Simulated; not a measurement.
`CCBB[SiH3]` + `Sc1ccccc1` → `CCSc1ccccc1` + `BB[SiH3]`  (substitution at a C–B bond)

Gas-phase electronic energies from the program, PBE0-D4/def2-TZVP geometries. CCSD(T)/CBS adds triple-zeta CCSD(T) − MP2 to the extrapolated MP2 energy (def2 sets, frozen cores). Functionals use def2-TZVPP. B3LYP here is the variant with VWN-RPA as its local correlation; programs differ in this. Each species was taken in one conformer, which may not be the lowest.

| level | ΔE (kJ/mol) | difference from CCSD(T)/CBS |
| --- | --- | --- |
| PBE-D4 | 33.7 | 0.6 |
| r2SCAN-D4 | 34.5 | 1.4 |
| PBE0-D4 | 35.2 | 2.1 |
| B3LYP-D4 | 32.9 | -0.2 |
| ωB97X-V | 34.1 | 1.0 |
| ωB97M-V | 35.2 | 2.1 |
| B2PLYP | 36.4 | 3.3 |
| PBE | 39.0 | 5.9 |
| r2SCAN | 36.2 | 3.1 |
| PBE0 | 39.9 | 6.8 |
| B3LYP | 41.1 | 8.0 |
| HF/def2-TZVPP | 42.5 | 9.4 |
| MP2/def2-TZVPP | 29.5 | -3.6 |
| SCS-MP2/def2-TZVPP | 31.6 | -1.5 |
| CCSD/def2-TZVPP | 37.5 | 4.4 |
| CCSD(T)/def2-TZVPP | 34.4 | 1.3 |
| HF/def2-QZVPP | 42.4 | 9.3 |
| MP2/def2-QZVPP | 28.8 | -4.3 |
| SCS-MP2/def2-QZVPP | 31.0 | -2.1 |
| HF/CBS(def2) | 42.3 | 9.2 |
| MP2/CBS(def2) | 28.3 | -4.8 |
| CCSD/CBS(def2) | 36.2 | 3.1 |
| CCSD(T)/CBS | 33.1 | 0 |

Largest T1 diagnostic among the species: 0.015.

In def2-TZVPP, CCSD(T) changes the Hartree–Fock value by −8.1 kJ/mol (the triples alone add −3.1 kJ/mol) and MP2 changes it by −12.9 kJ/mol. The D4 term adds −8.2 kJ/mol with B3LYP and −4.7 kJ/mol with PBE0; it sums over pairs of atoms, weighted by their polarisabilities, and B3LYP, whose exchange is more repulsive, gets the larger term.

CCSD(T)/CBS has its own doubt, a few kJ/mol and more with outer-core shells, so smaller differences from it don't rank the levels.

Wall times of runs on species here (9 to 19 atoms): PBE0-D4/def2-TZVPP single point (4 runs), 1.6 to 11 s each on 2 to 4 threads, plus one NVIDIA H100 GPU for 2 of the runs; PBE0-D4/def2-TZVP vibrational analysis (2 runs), 47 s to 2.8 min each on 2 threads, plus one NVIDIA H100 GPU for one of the runs. They ran on various AMD EPYC, Arm Neoverse and Intel Xeon processors (where recorded). Some hosts and some GPUs were shared with other jobs. The program was a development build.
